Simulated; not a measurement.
# Which is lower?

Two relaxed structures of C$_{3}$H$_{3}$B, closed shell (PBE0-D4/def2-TZVP; forces vanish, vibrations not checked).

A:

```
7
angstrom
B 1.1221 -1.2839 -0.2949
C -0.4206 0.7369 0.7943
C 0.2399 -0.2704 -0.0521
C -0.8118 0.6882 -0.4300
H -1.4254 1.0244 -1.2467
H -0.4555 1.1453 1.7885
H 1.8798 -2.1543 -0.5037
```

B:

| atom | x (Å) | y (Å) | z (Å) |
| --- | --- | --- | --- |
| B1 | 0.0314 | 0.0868 | -0.4926 |
| C2 | -0.4306 | 0.4479 | 0.8332 |
| C3 | 0.6177 | -0.3728 | 0.9809 |
| C4 | 1.2258 | -0.8483 | -0.2995 |
| H5 | 2.2307 | -0.4877 | -0.5001 |
| H6 | -1.1038 | 0.9745 | 1.4845 |
| H7 | 1.1173 | -1.9102 | -0.5007 |

Computed with an electronic-structure code (basis: def2-TZVPP); correlated methods freeze the cores. B3LYP uses VWN-RPA correlation.

Question: Which structure is lower at CCSD(T), and by how much? (To be estimated.)

Answer: The calculation gives: B, by 34.75 kcal/mol (electronic energy, against the other). By their contacts, A is C₃H₃B ([BH][C]1[CH][CH]1) and B is C₃H₃B ([CH]1[B]2[CH2][C]12).

All methods give the same order:

| method | E(B) − E(A) (kcal/mol) |
| --- | --- |
| PBE-D4 | -32.98 |
| r2SCAN-D4 | -34.55 |
| PBE0-D4 | -32.99 |
| B3LYP-D4 | -29.05 |
| wB97M-V | -32.13 |
| HF | -25.52 |
| MP2 | -38.46 |
| CCSD | -32.51 |
| CCSD(T) | -34.75 |

The T1 diagnostic stays at or below 0.016. The restricted Hartree–Fock reference is unstable towards an unrestricted one at one or more of these structures.

Labels in which every atom is bracketed show which atoms are joined, not bond orders.

For scale, one of the runs: CCSD(T)/def2-TZVPP, 166 basis functions, launched by `dft run in.yaml --threads 2 --pin off --events-out ev --progress --plain --max-ram 4352MiB`. Time: 33 s of wall clock on 2 CPU threads of an Intel Xeon Platinum 8259CL; the host was shared. Peak host memory: 1.4 GiB.
